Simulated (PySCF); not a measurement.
Compound: Mo(C6H5F)(CO)3, C9H5FMoO3 (singlet state).
Structure used (PBE0-D3(BJ)/def2-SVP), in Å, numbered top down from 1:
```
atom  x, y, z in Å
Mo1   -0.0152    0.0353   -0.6872
C2     1.2751   -0.4894    1.1808
F3     2.5282   -0.9128    1.2204
C4     1.0266    0.9019    1.2290
C5    -0.3217    1.3410    1.1880
C6    -1.3935    0.4111    1.1692
C7    -1.1031   -0.9716    1.0817
C8     0.2378   -1.4433    1.1219
H9     1.8634    1.5979    1.2810
H10   -0.5328    2.4115    1.2001
H11   -2.4254    0.7608    1.1544
H12   -1.9181   -1.6938    1.0109
H13    0.4807   -2.5052    1.0954
C14    1.5541   -0.3461   -1.8250
O15    2.4921   -0.5701   -2.4518
C16   -0.3636    1.6046   -1.8300
O17   -0.5705    2.5412   -2.4668
C18   -1.1100   -1.0213   -1.9444
O19   -1.7667   -1.6581   -2.6431
```

Computed, not measured: PBE0-D3(BJ)/def2-SVP geometry optimisation, gas phase, def2 core potentials past Kr in PySCF 2.14.0.

Take the most abundant isotopes and a rigid rotor. The values belong to one conformer.

Question: Give the principal moments of inertia and the rotational constants in MHz.

Answer: Ia = 659.24, Ib = 869.62, Ic = 950.46 u·Å²; 505379 MHz·u·Å²/I gives A = 766.6, B = 581.1, C = 531.7 MHz.

Question: Classify the top.

Answer: An asymmetric top: κ = (2 × 581.1 − 766.6 − 531.7)/(766.6 − 531.7) = -0.58.

Question: Is it planar, by Δ = Ic − Ia − Ib?

Answer: Not planar: Δ = Ic − Ia − Ib = -578.41 u·Å². For a rigid frame Δ = −2 Σ m c², so Σ m c² = 289.20 u·Å² lies off the ab plane: 18.94 from hydrogen and 270.26 from heavier atoms. The atom farthest from that plane is 2.25 Å away.

Question: Where do the levels up to J = 4 lie, in MHz?

Answer: Above 0(0,0):
J = 1: 1(0,1) 1113, 1(1,1) 1298, 1(1,0) 1348
J = 2: 2(0,2) 3330, 2(1,2) 3475, 2(1,1) 3623, 2(2,1) 4179, 2(2,0) 4188
J = 3: 3(0,3) 6636, 3(1,3) 6734, 3(1,2) 7030, 3(2,2) 7518, 3(2,1) 7559, 3(3,1) 8574, 3(3,0) 8575
J = 4: 4(0,4) 11013, 4(1,4) 11072, 4(1,3) 11560, 4(2,3) 11963, 4(2,2) 12078, 4(3,2) 13040, 4(3,1) 13047, 4(4,1) 14498, 4(4,0) 14498

Question: Which types of transition are allowed, and where do some lines up to J = 3 fall?

Answer: The dipole components are |μa| = 3.99 D, |μb| = 3.50 D, |μc| = 0.08 D. The squared components, which scale the intensities, stand as 1.00 : 0.77 : 0.00 (a : b : c). Some lines, for components of 0.1 D or more:

```csv
type,branch,"J(Ka,Kc)",MHz,lower level (cm⁻¹)
b,Q,"3(2,1) ← 3(1,2)",530,0.234
b,Q,"2(2,1) ← 2(1,2)",705,0.116
b,R,"1(1,1) ← 0(0,0)",1298,0.000
a,R,"2(1,2) ← 1(1,1)",2176,0.043
a,R,"2(0,2) ← 1(0,1)",2217,0.037
b,R,"3(1,2) ← 2(2,1)",2850,0.139
b,R,"2(2,0) ← 1(1,1)",2890,0.043
a,R,"3(2,1) ← 2(2,0)",3372,0.140
b,R,"3(1,3) ← 2(0,2)",3404,0.111
a,R,"3(1,2) ← 2(1,1)",3407,0.121
b,R,"3(2,2) ← 2(1,1)",3895,0.121
```

Not checked by PBE0-D3(BJ)/def2-SVP frequencies. Zero-point vibration and centrifugal distortion are left out.

Cost: the PBE0-D3(BJ)/def2-SVP geometry optimisation behind this (19 atoms in its input) needed 9.7 min of wall time on one thread of AMD EPYC 9R45, with a peak memory of 1.6 GiB. The host was shared with other jobs, which can slow a run.
